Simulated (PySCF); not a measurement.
C5H7F. Atoms are numbered in the order given.

```xyz
13

C      2.4470     0.3104     0.4796
C      1.2629    -0.0813     0.0041
C     -0.0295     0.1610     0.6698
C     -1.1062    -0.9159     0.6419
C     -1.2716     0.3184    -0.1583
F     -1.1506     0.2165    -1.5055
H      2.5340     0.8528     1.4263
H      3.3722     0.1027    -0.0630
H      1.2144    -0.6162    -0.9509
H      0.0219     0.7757     1.5743
H     -0.8672    -1.8244     0.0822
H     -1.7238    -1.0677     1.5305
H     -2.0116     1.0730     0.1280
```

Coordinates come from a PBE0-D3(BJ)/def2-SVP optimisation. One conformer was computed; it need not be the lowest.

Calculation: M06-2X/def2-TZVP in PySCF.

Atomic charges (e):

```json
[
 {"atom": "C1", "IAO": "-0.32", "meta-Löwdin": "-0.27", "Löwdin": "-0.22"},
 {"atom": "C2", "IAO": "(withheld)", "meta-Löwdin": "-0.09", "Löwdin": "-0.18"},
 {"atom": "C3", "IAO": "-0.16", "meta-Löwdin": "-0.12", "Löwdin": "-0.20"},
 {"atom": "C4", "IAO": "(withheld)", "meta-Löwdin": "-0.26", "Löwdin": "-0.20"},
 {"atom": "C5", "IAO": "(withheld)", "meta-Löwdin": "0.19", "Löwdin": "-0.31"},
 {"atom": "F6", "IAO": "(withheld)", "meta-Löwdin": "-0.31", "Löwdin": "0.13"},
 {"atom": "H7", "IAO": "0.14", "meta-Löwdin": "0.11", "Löwdin": "0.12"},
 {"atom": "H8", "IAO": "0.15", "meta-Löwdin": "0.12", "Löwdin": "0.12"},
 {"atom": "H9", "IAO": "0.15", "meta-Löwdin": "0.12", "Löwdin": "0.15"},
 {"atom": "H10", "IAO": "0.15", "meta-Löwdin": "0.12", "Löwdin": "0.16"},
 {"atom": "H11", "IAO": "(withheld)", "meta-Löwdin": "0.13", "Löwdin": "0.15"},
 {"atom": "H12", "IAO": "(withheld)", "meta-Löwdin": "0.13", "Löwdin": "0.14"},
 {"atom": "H13", "IAO": "0.15", "meta-Löwdin": "0.12", "Löwdin": "0.14"}
]
```

Problem. Complete the blanks. (The exact figures need the calculation; the answer reports its results.)

Solution. 
- C2, IAO: -0.12
- C4, IAO: -0.31
- C5, IAO: 0.17
- F6, IAO: -0.31
- H11, IAO: 0.16
- H12, IAO: 0.16

Problem. Give the Mayer and Wiberg (Löwdin basis) orders of the bonds. (Estimate from the structure and the level; the computed values follow.)

Solution. 
```
bond    Mayer  Wiberg
------  -----  ------
C1–C2    1.89    2.16
C2–C3    1.02    1.22
C3–C4    0.90    1.18
C3–C5    0.92    1.18
C4–C5    0.94    1.28
C5–F6    1.00    1.67
C1–H7    0.98    0.89
C1–H8    0.97    0.89
C2–H9    0.92    0.81
C3–H10   0.95    0.80
C4–H11   0.96    0.85
C4–H12   0.95    0.87
C5–H13   0.99    0.85
```
